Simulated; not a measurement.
Problem. Charge is removed step by step from the 4s1/2 level of Ag3+, starting from [Kr] 4d8. Code: a radial shooting solver on a logarithmic mesh with Libxc functionals. Model: Dirac Kohn-Sham, PBE, spin-unpolarised, spherical densities, point nucleus; open shells fill j = l - 1/2 first. At the starting occupation the eigenvalue is -133.57 eV. Estimate the energy to remove one whole electron from this level, the eigenvalue at the end, and how far E(n) bends from a straight line.

Solution. Delta-SCF 143.25 eV; final eigenvalue -153.13 eV; the deviation from the straight line is -2.446 eV at 0.5 electron removed, the largest on the grid computed. Slater's transition state (half an electron removed) gives 143.19 eV. Integrating minus the eigenvalue over the occupation (Janak's theorem) gives 143.25 eV. The mean slope of the eigenvalue, de/dn, is 19.6 eV per electron.

Run times: 5 timed runs behind this took 0.09 s of wall time each, on one thread (processor not recorded).
